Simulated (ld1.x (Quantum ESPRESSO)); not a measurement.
**Building the TM potential for Gd (LDA (PZ), scalar-relativistic).**

ld1.x (Quantum ESPRESSO) 7.5 was run on this input:

```
&input
   title='Gd', zed=64., rel=1, dft='PZ', iswitch=3,
   config='[Xe] 4f7 5d1 6s2 6p0',
   nld=4, rlderiv=2.25, eminld=-6.0, emaxld=5.0, deld=0.02
 /
 &inputp
   pseudotype=2, tm=.true., lloc=-1, rcloc=1.35,
   nlcc=.false.,
   file_pseudopw='Gd.UPF', file_wfcaegen='ae.wfc', file_wfcncgen='nc.wfc', file_beta='beta', file_chi='chi'
 /
4
5S  1  0   2.00   0.00  1.30  1.30  0.0
5P  2  1   6.00   0.00  1.60  1.60  0.0
5D  3  2   1.00   0.00  2.05  2.05  0.0
4F  4  3   7.00   0.00  1.50  1.50  0.0
 &test
   configts(1)='4f7 5s2 5p6 5d1 6s2 6p0'
 /
```

Command:

```bash
ld1.x < Gd.in > Gd.out
```

The program printed (shortened: banner, matrices, multipoles, cross overlaps and the repeated all-electron block are left out):

```
[... start of the log left out ...]

      Wfc   5P  rcut= 1.594  Using Troullier-Martins method

      Wfc   5D  rcut= 2.046  Using Troullier-Martins method

      Wfc   4F  rcut= 1.516  Using Troullier-Martins method

       Warning: n=2, l=0 expected 1 nodes, found 2
       Setting wfc to zero for this iteration
       (This warning will only be printed once per wavefunction)

     ------------------- End of pseudopotential generation -------------------

     Computing logarithmic derivative in   2.24765

       Warning: n=4, l=3 expected 0 nodes, found 1
       Setting wfc to zero for this iteration
       (This warning will only be printed once per wavefunction)

       Warning: n=1, l=0 expected 0 nodes, found 1
       Setting wfc to zero for this iteration
       (This warning will only be printed once per wavefunction)

       Warning: n=2, l=1 expected 0 nodes, found 1
       Setting wfc to zero for this iteration
       (This warning will only be printed once per wavefunction)

     [... 2 repeated lines left out ...]
       (This warning will only be printed once per wavefunction)

 %%%%%%%%%%%%%%%%%%%%%%%%%%%%%%%%%%%%%%%%%%%%%%%%%%%%%%%%%%%%%%%%%%%%%%%%%%%%%%
     Error in routine run_pseudo (1):
     Errors in PS-KS equation
 %%%%%%%%%%%%%%%%%%%%%%%%%%%%%%%%%%%%%%%%%%%%%%%%%%%%%%%%%%%%%%%%%%%%%%%%%%%%%%

     stopping ...
```

The run stopped because the pseudo-atom solver did not find the valence states with the expected number of nodes, which is the usual sign of a ghost state.

The run took about 1.1 s on one core of a shared server CPU.
